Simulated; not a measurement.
Several starts with the same atoms were relaxed. [SH3]+. Multiplicity 1 throughout.

Calculation: frozen-core CCSD(T)/def2-TZVP, restricted.

|  | start | first stationary point | final structure | point group | ΔE (kcal/mol) |
|---|---|---|---|---|---|
| A | pyramidal, angles summing to 284° | minimum | same bonds, pyramidal, angles summing to 284° | C3v | 0.0 |
| B | T-shaped | minimum | same bonds, pyramidal, angles summing to 284° | C3v | 0.0 |
| C | trigonal planar | first-order saddle (D3h; trigonal planar; against the end: sorted bond angles differing by up to 25°) | same bonds, pyramidal, angles summing to 284° | C3v | 0.0 |

A symmetric start tends to keep its symmetry and may stop on a saddle point; such points were followed down their imaginary modes. ΔE is the electronic energy of the final structure above the lowest one found. Bonds are judged by distance (1.2 times the sum of covalent radii, 1.32 for bridging hydrogen, 1.5 where pieces are held stiffly; atoms across a flat four-ring of two O, N, S or halogen bridges, and doubly bridged s-block atoms, are not joined). These are local relaxations, not a global search.
B: The run left the plane of its flat start without a push: numerical noise or an electronic solution of lower symmetry broke it.
